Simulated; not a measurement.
This geometry of C2H7Ga + FH (12 atoms, charge 0, multiplicity 1) is a first-order saddle point.

These are results of RKS PBE/def2-mTZVP, not measurements.

```xyz
12
Properties=species:S:1:pos:R:3
Ga 0.071 0.077 0.108
H 0.814 1.089 1.401
C 0.316 0.961 -1.637
C -1.263 -1.144 0.895
H 1.560 0.353 1.266
F 1.975 -0.614 0.736
H -0.233 1.914 -1.668
H 1.381 1.176 -1.800
H -0.048 0.332 -2.461
H -2.134 -0.583 1.265
H -0.821 -1.688 1.740
H -1.619 -1.873 0.154
```

(1) Which two structures does it join? (They come from a converged band through this point; their orientation in space is the band's.)

(2) How far does it lie above each of them?

## Answers

(1) Bonds broken: Ga1–H2, H5–F6. Bonds formed: Ga1–F6, H2–H5. C2H7Ga + FH becomes C2H6FGa + H2.

Image 0:

```xyz
12
Properties=species:S:1:pos:R:3
Ga -0.084 0.299 0.199
H 0.594 1.212 1.387
C 0.257 0.926 -1.646
C -1.291 -1.140 0.823
H 1.849 0.281 1.388
F 2.240 -0.504 0.975
H -0.039 1.980 -1.755
H 1.335 0.867 -1.858
H -0.279 0.333 -2.399
H -2.150 -0.708 1.360
H -0.759 -1.793 1.530
H -1.674 -1.753 -0.003
```

Image 10:

```xyz
12
Properties=species:S:1:pos:R:3
Ga 0.198 -0.447 -0.257
H 1.118 1.675 2.125
C 0.300 0.864 -1.728
C -1.274 -1.242 0.791
H 1.579 1.110 1.938
F 1.816 -1.094 0.218
H -0.189 1.808 -1.448
H 1.348 1.068 -1.983
H -0.211 0.481 -2.623
H -2.064 -0.508 1.002
H -0.891 -1.645 1.737
H -1.730 -2.070 0.227
```

(2) 0.170 eV above the first and 0.998 eV above the second. This is the barrier of this one path; another mechanism may lie lower. The orbitals stay closed-shell, which can raise the energy where a bond breaks towards radicals; this wasn't checked here.

Run time: 3.6 min on 2 threads of Arm Neoverse V1 (shared host), peak memory 0.16 GiB.
